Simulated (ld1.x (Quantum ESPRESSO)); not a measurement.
# Building the RRKJ potential for Ac (Z = 89) (LDA (PZ), scalar-relativistic).

| Quantity | Value |
| --- | --- |
| Element | Ac (Z = 89) |
| Generator | ld1.x (Quantum ESPRESSO) 7.5 |
| Type | norm-conserving RRKJ (Kleinman–Bylander form) |
| Functional | LDA (PZ) |
| Relativity | scalar-relativistic |
| Frozen core | [Rn] |
| Valence charge | 3 |
| Reference configuration | 6d1 7s2 7p0 |
| Partial waves | 7s (bound): rc 3.35 bohr; 7p (bound, empty): rc 4.20 bohr; 6d (bound): rc 4.05 bohr; 5f channel at 0.3 Ry: rc 3.80 bohr |
| Local potential | all-electron potential smoothed inside 2.90 bohr (lloc = -1) |
| Core correction | none |

All-electron outer shells of the reference configuration (LDA (PZ), scalar-relativistic, ld1.x):

```
shell  level (eV)  outermost node (bohr)  outermost maximum (bohr)
   6p      -20.25                   0.95                      1.75
   7s       -4.09                   1.90                      3.71
   6d       -2.38                   1.17                      2.65
   7p       -1.25                   2.40                      5.20
```

(1) Does the generator finish with these settings?

Answers

(1) No. ld1.x (Quantum ESPRESSO) 7.5 stopped with "compute_chi: n is too large": the Bessel-function wave could not be built (negative determinant in compute_phi), and the routine for χ then failed on it.

Cost: the calculation behind this lasted 0.15 s of wall time on one thread (processor not recorded).
